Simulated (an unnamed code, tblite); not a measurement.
Removing and adding an electron: W(C(OH)H)(CO)5 (C6H2O6W). Total charge 0; singlet. Geometry: PBE0-D4/def2-SVP. The unnamed code, gas phase; energy differences of separate SCF runs; the oxidised species was run as a doublet alone; the reduced species was run as a doublet alone.

```xyz
15

W     0.154    0.399   -0.076
C    -0.810   -1.463    0.096
O    -0.447   -2.467    0.865
H    -1.726   -1.723   -0.478
H    -1.041   -3.229    0.781
C     1.084    2.257   -0.278
O     1.599    3.274   -0.384
C     1.981   -0.563   -0.245
O     2.982   -1.109   -0.327
C    -1.682    1.328    0.118
O    -2.704    1.833    0.221
C     0.460    0.431    1.971
O     0.632    0.434    3.102
C    -0.152    0.323   -2.117
O    -0.330    0.276   -3.247
```

In the def2 sets W takes a core potential; there is no spin–orbit coupling. The xTB rows come from tblite.

| level | −HOMO (eV) | vertical IE (eV) | −LUMO (eV) | vertical EA (eV) | HOMO–LUMO gap (eV) | IE − EA (eV) | remarks |
| --- | --- | --- | --- | --- | --- | --- | --- |
| GFN1-xTB | 11.83 | 14.34 | 9.75 | 6.98 | 2.08 | 7.37 | – |
| GFN2-xTB | 9.79 | 12.34 | 8.31 | 5.58 | 1.49 | 6.76 | – |
| PBE-D4/def2-TZVP | 5.52 | 7.95 | 3.25 | 0.91 | 2.28 | 7.04 | HOMO above zero (-1 doublet) |
| r2SCAN-D4/def2-TZVP | 5.67 | 7.93 | 3.15 | 1.00 | 2.52 | 6.93 | HOMO above zero (-1 doublet) |
| PBE0-D4/def2-TZVP | 6.33 | 7.85 | 2.39 | 0.93 | 3.94 | 6.92 | HOMO above zero (-1 doublet) |

   A HOMO above zero means that the electron is unbound at that level or that self-interaction error raises the level; the energy of removing that electron tells which. Raw xTB energy differences between charge states are shifted by several eV; the methods need an empirical correction for them. Sets without diffuse functions give affinities that are too small.

Wall times with 15 atoms in the input: PBE-D4/def2-TZVP single point in the unnamed code (3 runs), 6.5 to 20 s each on 4 threads; r2SCAN-D4/def2-TZVP single point in the unnamed code (3 runs), 13 to 40 s each on 4 threads; PBE0-D4/def2-TZVP single point in the unnamed code (3 runs), 22 s to 1.9 min each on 4 threads. They ran on Arm Neoverse V2. The hosts were shared, and the unnamed code was a development build.
